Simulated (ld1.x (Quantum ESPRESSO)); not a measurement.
## PBE PAW dataset for Yb, scalar-relativistic all-electron reference.

The input file (ld1.x (Quantum ESPRESSO) 7.5):

```
&input
   title='Yb', zed=70., rel=1, dft='PBE', iswitch=3,
   config='[Xe] 4f14 5d0 6s2 6p0',
   nld=4, rlderiv=3.50, eminld=-6.0, emaxld=5.0, deld=0.02
 /
 &inputp
   pseudotype=3, lpaw=.true., tm=.true., lloc=-2, rcloc=1.30,
   nlcc=.true., new_core_ps=.true.,
   which_augfun='BESSEL', rmatch_augfun=1.30,
   file_pseudopw='Yb.UPF', file_wfcaegen='ae.wfc', file_wfcncgen='nc.wfc', file_beta='beta', file_chi='chi', file_wfcusgen='us.wfc'
 /
8
5S  1  0   2.00   0.00  2.00  2.25  0.0
6S  2  0   2.00   0.00  2.00  2.25  0.0
5P  2  1   6.00   0.00  3.00  3.20  0.0
6P  3  1   0.00   0.00  3.00  3.20  0.0
5D  3  2   0.00   0.00  2.90  3.15  0.0
5D  3  2   0.00   0.40  2.90  3.15  0.0
4F  4  3  14.00   0.00  1.30  1.35  0.0
4F  4  3   0.00   3.15  1.30  1.35  0.0
 &test
   configts(1)='4f14 5s2 5p6 5d0 6s2 6p0'
 /
```

Command:

```bash
ld1.x < Yb.in > Yb.out
```

The program printed (shortened: banner, matrices, multipoles, cross overlaps and the repeated all-electron block are left out):

```
Program LD1 v.7.5
     --------------------------- All-electron run ----------------------------

     Yb
     scalar relativistic calculation

     atomic number is 70.00
     dft =PBE   lsd =0 sic =0 latt =0  beta=0.20 tr2=1.0E-14
     Exchange-correlation= PBE
                           (   1   4   3   4   0   0   0)
     mesh =1269 r(mesh) =  99.63413 a.u. xmin = -7.00 dx = 0.01250
     1 Ry =  13.60569312 eV, c = 137.03599908

     n l     nl                  e(Ry)          e(Ha)          e(eV)
     1 0     1S 1( 2.00)     -4501.4844     -2250.7422    -61245.8154
     2 0     2S 1( 2.00)      -762.6556      -381.3278    -10376.4579
     2 1     2P 1( 6.00)      -672.0889      -336.0445     -9144.2359
     3 0     3S 1( 2.00)      -171.9014       -85.9507     -2338.8370
     3 1     3P 1( 6.00)      -144.6057       -72.3028     -1967.4603
     4 0     4S 1( 2.00)       -33.8182       -16.9091      -460.1197
     4 1     4P 1( 6.00)       -24.8609       -12.4305      -338.2503
     3 2     3D 1(10.00)      -111.3992       -55.6996     -1515.6638
     5 0     5S 1( 2.00)        -4.0368        -2.0184       -54.9231
     5 1     5P 1( 6.00)        -2.0154        -1.0077       -27.4211
     4 2     4D 1(10.00)       -13.0777        -6.5388      -177.9311
     4 3     4F 1(14.00)        -0.2214        -0.1107        -3.0118
     5 2     5D 1( 0.00)        -0.0489        -0.0245        -0.6658
     6 0     6S 1( 2.00)        -0.2880        -0.1440        -3.9184
     6 1     6P 1( 0.00)        -0.0813        -0.0406        -1.1057

     final scf error:  2.3E-15 reached in  38 iterations

     Etot =  -28119.618122 Ry,  -14059.809061 Ha, -382586.894903 eV

     Ekin =   30648.268580 Ry,   15324.134290 Ha,  416990.937056 eV
     Encl =  -69224.606105 Ry,  -34612.303052 Ha, -941848.747218 eV
     Eh   =   11042.278697 Ry,    5521.139348 Ha,  150237.855324 eV
     Exc  =    -585.559294 Ry,    -292.779647 Ha,   -7966.940066 eV

     normalization and overlap integrals

     s(1S/1S) =  1.000000  <r> =   0.0197  <r2> =    0.0005  r(max) =   0.0123
     s(2S/2S) =  1.000000  <r> =   0.0833  <r2> =    0.0082  r(max) =   0.0708
     s(2P/2P) =  1.000000  <r> =   0.0741  <r2> =    0.0067  r(max) =   0.0572
     s(3S/3S) =  1.000000  <r> =   0.2167  <r2> =    0.0537  r(max) =   0.1997
     s(3P/3P) =  1.000000  <r> =   0.2162  <r2> =    0.0542  r(max) =   0.1972
     s(4S/4S) =  1.000000  <r> =   0.4879  <r2> =    0.2688  r(max) =   0.4557
     s(4P/4P) =  1.000000  <r> =   0.5182  <r2> =    0.3057  r(max) =   0.4790
     s(3D/3D) =  1.000000  <r> =   0.1961  <r2> =    0.0451  r(max) =   0.1595
     s(5S/5S) =  1.000000  <r> =   1.2082  <r2> =    1.6466  r(max) =   1.0661
     s(5P/5P) =  1.000000  <r> =   1.4508  <r2> =    2.4071  r(max) =   1.2386
     s(4D/4D) =  1.000000  <r> =   0.5600  <r2> =    0.3644  r(max) =   0.4912
     s(4F/4F) =  1.000001  <r> =   0.7913  <r2> =    0.8865  r(max) =   0.4851
     s(5D/5D) =  1.000000  <r> =   3.9147  <r2> =   20.6167  r(max) =   2.1202
     s(6S/6S) =  1.000000  <r> =   3.9257  <r2> =   17.6385  r(max) =   3.2838
     s(6P/6P) =  1.000000  <r> =   5.8547  <r2> =   39.8916  r(max) =   4.6600

     ------------------------ End of All-electron run ------------------------

     --------------------- Generating PAW atomic setup --------------------

      Generating local potential from pseudized AE potential:
      Matching radius rcloc =   1.3000
      Enforcing V''(0)=0 (lloc=-2)

      Local pseudo, rcloc= 1.286 Estimated cut-off energy=    19.19 Ry

      Computing core charge for nlcc:

       r > 0.60 : true rho core
      Core charge pseudized with two Bessel functions
      Integrated core pseudo-charge :  26.38
      Wfc-us  5S rcutus= 2.229  Estimated cut-off energy=    11.43 Ry
      Wfc-us  6S rcutus= 2.229  Estimated cut-off energy=    23.31 Ry
      Wfc-us  5P rcutus= 3.163  Estimated cut-off energy=     8.93 Ry
      Wfc-us  6P rcutus= 3.163  Estimated cut-off energy=    16.75 Ry
      Wfc-us  5D rcutus= 3.163  Estimated cut-off energy=    11.24 Ry
      Wfc-us  5D rcutus= 3.163  Estimated cut-off energy=    14.35 Ry
      Wfc-us  4F rcutus= 1.352  Estimated cut-off energy=    87.23 Ry
      Wfc-us  4F rcutus= 1.352  Estimated cut-off energy=    74.99 Ry

     Required augmentation: BESSEL   radius:    1.300000
     Suggested rho cutoff for augmentation:  91.18 Ry

     Estimated PAW energy =-1011.418051 Ryd

     ------------------- End of pseudopotential generation -------------------

     Computing logarithmic derivative in   3.51758
     Computing logarithmic derivative in   3.51758
     Computing the partial wave expansion
     R is outside the sphere for l=    0 j= 0.00
     R is outside the sphere for l=    0 j= 0.00
     R is outside the sphere for l=    1 j= 0.00
     R is outside the sphere for l=    1 j= 0.00
     R is outside the sphere for l=    2 j= 0.00
     R is outside the sphere for l=    2 j= 0.00
     R is outside the sphere for l=    3 j= 0.00
     R is outside the sphere for l=    3 j= 0.00

     ---------------------- Testing the pseudopotential ----------------------

     Yb
     scalar relativistic calculation

     atomic number is 70.00   valence charge is 24.00
     dft = SLA  PW   PBX  PBC   lsd =0 sic =0 latt =0  beta=0.20 tr2=1.0E-14
     mesh =1269 r(mesh) =  99.63413 xmin = -7.00 dx = 0.01250

     n l     nl             e AE (Ry)        e PS (Ry)    De AE-PS (Ry)
     4 3     4F   1(14.00)       -0.22136       -0.22185        0.00049
     1 0     5S   1( 2.00)       -4.03678       -4.03716        0.00038
     2 1     5P   1( 6.00)       -2.01541       -2.01575        0.00033
     3 2     5D   1( 0.00)       -0.04894       -0.04907        0.00014
     2 0     6S   1( 2.00)       -0.28800       -0.28810        0.00010
     3 1     6P   1( 0.00)       -0.08127       -0.08134        0.00007

     eps = 1.1E-15  iter = 19

     Etot =  -28119.618122 Ry,  -14059.809061 Ha, -382586.894903 eV
     Etotps = -1011.418095 Ry,    -505.709047 Ha,  -13761.044217 eV

     Ekin =     892.291757 Ry,     446.145878 Ha,   12140.247819 eV
     Encl =   -1797.774846 Ry,    -898.887423 Ha,  -24459.972855 eV
     Ehrt =     479.623363 Ry,     239.811682 Ha,    6525.608297 eV
     Ecxc =    -585.558369 Ry,    -292.779185 Ha,   -7966.927478 eV
     (Ecc =    -111.410605 Ry,     -55.705302 Ha,   -1515.818498 eV)

     ---------------------- End of pseudopotential test ----------------------
```

The ghost test of this file was not conclusive. Its overlap operator is not positive definite in a basis up to 400 Ry (lowest eigenvalue p -1.00), so the file is unfit for use: the generalised eigenproblem breaks down once the basis is large enough, and its test numbers describe a broken file.

Generation and configuration tests took about 2.6 s on one core of a shared server CPU.
